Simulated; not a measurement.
The numbers below are computed, except where a source is named.
The berkelium ion Bk2+, configuration [Rn] 5f8 6d1 (not the ground configuration).

Code: a radial shooting solver on a logarithmic mesh with Libxc functionals. Model: scalar-relativistic Kohn-Sham, LDA (Slater exchange, Perdew-Wang correlation), spin-unpolarised, spherical densities, point nucleus.

Energy parts (hartree):
part                       energy
total                 -32060.8909
kinetic                38713.6137
electron-nucleus      -82046.5121
Hartree                11776.1106
exchange-correlation    -504.1030

Orbitals (lengths in bohr, moments of r in powers of bohr; r(max) is where P^2 peaks):
\begin{tabular}{lrrrr}
orbital & occ. & eigenvalue (hartree) & <r^2> & r(max) \\ \hline
1s & 2 & -4861.730 & 0.0002240 & 0.007341 \\
2s & 2 & -928.4877 & 0.003325 & 0.04438 \\
2p & 6 & -755.3394 & 0.003070 & 0.03858 \\
3s & 2 & -238.8601 & 0.02133 & 0.1261 \\
3p & 6 & -191.4512 & 0.02342 & 0.1304 \\
3d & 10 & -153.8795 & 0.01959 & 0.1068 \\
4s & 2 & -63.18931 & 0.09734 & 0.2801 \\
4p & 6 & -47.75254 & 0.1155 & 0.3023 \\
4d & 10 & -33.46813 & 0.1252 & 0.3048 \\
4f & 14 & -18.73850 & 0.1203 & 0.2617 \\
5s & 2 & -14.89546 & 0.4024 & 0.5732 \\
5p & 6 & -9.98291 & 0.5174 & 0.6404 \\
5d & 10 & -5.16477 & 0.7041 & 0.7169 \\
5f & 8 & -0.80306 & 1.686 & 0.8907 \\
6s & 2 & -2.66531 & 1.929 & 1.203 \\
6p & 6 & -1.50055 & 3.036 & 1.454 \\
6d & 1 & -0.54509 & 7.564 & 2.102 \\
\end{tabular}

The highest occupied level is 6d at -14.833 eV. The density falls to 0.001 e/bohr^3 at r = 3.87 bohr.

Cost: the run behind this took 0.21 s of wall time on one thread (processor not recorded).
